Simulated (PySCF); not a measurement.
silylmethoxysilane (CH₈OSi₂), SMILES [SiH3]CO[SiH3]. Heavy atoms are numbered as in [SiH3:1][CH2:2][O:3][SiH3:4]. Hydrogens are named by the atom that carries them.

Geometry optimised at B3LYP-D3(BJ)/def2-SVP. The values are those of a single conformer.

Computed with PBE/def2-TZVP in PySCF.

ESP charges are fitted to the potential on shells at 1.4 to 2.0 van der Waals radii. Atomic charges (e), one atom of each kind:

| atom | ESP fit | IAO | Löwdin | Mulliken | meta-Löwdin |
|---|---|---|---|---|---|
| Si1 (SiH3) | 0.21 | 0.55 | 0.24 | … | 0.42 |
| C2 (CH2) | -0.15 | -0.33 | -0.48 | -0.15 | -0.22 |
| O3 | -0.26 | -0.61 | 0.07 | -0.30 | -0.58 |
| Si4 (SiH3) | 0.29 | 0.81 | 0.14 | 0.26 | 0.68 |
| H on Si1 | -0.07 | -0.11 | -0.03 | … | -0.08 |
| H on C2 | 0.12 | 0.16 | 0.13 | 0.12 | 0.13 |
| H on Si4 | -0.05 | -0.14 | -0.04 | … | -0.11 |

Problem. Complete the blanks. (The exact figures need the calculation; the answer reports its results.)

Solution. 
- Si1 (SiH3), Mulliken: 0.13
- H on Si1, Mulliken: -0.03
- H on Si4, Mulliken: -0.04

Computed Mayer and Wiberg (Löwdin basis) orders of the bonds:
| bond | Mayer | Wiberg |
|---|---|---|
| Si1–C2 | 1.00 | 1.19 |
| C2–O3 | 0.95 | 1.48 |
| O3–Si4 | 1.17 | 1.58 |
